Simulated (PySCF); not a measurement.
Electron correlation in Pa⁶⁶⁺ (protactinium, charge +66)

[Ar] 3d7, high-spin 4F determinant. Calculation: PySCF 2.14, in an uncontracted even-tempered set (17 s from 20 bohr⁻², ratio 2.5; 13 p from 26 bohr⁻², ratio 2.5; 7 d from 26 bohr⁻², ratio 2.5; 4 f from 100 bohr⁻², ratio 2.7; 3 g from 150 bohr⁻², ratio 2.7); scalar relativity by spin-free X2C-1e. Frozen: [Ne]; 15 electrons correlated; the 27 highest virtual orbitals of each spin left out.

MP2 pair energies summed by pair of shells (mhartree):

| pair | energy | share (%) |
| --- | --- | --- |
| 3p-3d | -245.28 | 40.1 |
| 3d-3d | -188.01 | 30.7 |
| 3p-3p | -84.20 | 13.8 |
| 3s-3d | -45.96 | 7.5 |
| 3s-3p | -42.35 | 6.9 |
| 3s-3s | -5.82 | 1.0 |

Total MP2 correlation energy: -611.62 mhartree.

At this charge the one-electron X2C treatment keeps the bare 1/r₁₂, with no two-electron picture change or Breit term. The effect here is smaller than on the frozen 1s shell; and a scalar Hamiltonian misses the large spin-orbit splitting of the p shells, which matters for ns² → np² pairs.

Spin-orbit coupling is strong in this species, so the high-spin LS determinant is a model state.
